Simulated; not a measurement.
System: C₃H₁₁NOSi, net charge 0, singlet state. SMILES: CCCO[SiH2]N
Structure (B3LYP-D3(BJ)/def2-TZVP minimum search):
```xyz
17

C     -3.1996    -0.6592    -1.2456
C     -2.1758    -0.3717    -0.1515
C     -0.7736    -0.2040    -0.7069
O      0.1338     0.0609     0.3547
Si     1.7508     0.3001     0.1308
N      2.5761     0.5959     1.5947
H     -4.1998    -0.7763    -0.8266
H     -3.2396     0.1528    -1.9757
H     -2.9572    -1.5779    -1.7852
H     -2.4437     0.5381     0.3917
H     -2.1629    -1.1828     0.5811
H     -0.4721    -1.1148    -1.2407
H     -0.7553     0.6204    -1.4317
H      1.9389     1.4777    -0.7505
H      2.3298    -0.9173    -0.4869
H      2.7537    -0.1507     2.2477
H      2.4875     1.4810     2.0681
```
Charge 0, spin multiplicity 1.

Wanted: atomisation energy (electronic, to ground-state atoms), in kcal/mol. Valence correlation only, unless marked. UHF or UKS for open shells. No spin-orbit coupling. No relativistic terms. The coupled-cluster limit lacks core correlation, which all-electron functionals hold. CBS(X,Y): correlation extrapolated as X^-3; Hartree-Fock from the larger set.

```csv
level,program,atomisation energy (kcal/mol),minus last row
HF/cc-pV(T+d)Z,unnamed code,1129.4,-405.9
PBE-D4/def2-TZVPD,unnamed code + dftd4,1552.2,16.9
BLYP-D3(BJ)/def2-TZVPD,unnamed code + dftd3,1527.4,-7.9
BLYP/def2-TZVPD,unnamed code,1511.2,-24.1
r2SCAN/def2-TZVPD,unnamed code,1528.8,-6.5
r2SCAN-D3(BJ)/def2-TZVPD,unnamed code + dftd3,1531.1,-4.2
PBE0-D3(BJ)/def2-TZVP,unnamed code + dftd3,1531.0,-4.3
PBE0-D3(BJ)/def2-TZVPD,unnamed code + dftd3,1531.7,-3.6
wB97M-V/def2-TZVPD,unnamed code,1536.6,1.3
B2PLYP/def2-TZVPD,unnamed code,1513.3,-22.0
RPA@PBE/cc-pV(T+d)Z,unnamed code,1441.5,-93.8
MP2/cc-pV(Q+d)Z,unnamed code,1535.7,0.4
RI-MP2/aug-cc-pV(T+d)Z,unnamed code,1519.6,-15.7
CCSD(T)/cc-pVTZ,unnamed code,1492.4,-42.9
"CCSD(T)/CBS(cc-pV(T+d)Z,cc-pV(Q+d)Z)",unnamed code,1535.3,0.0
```
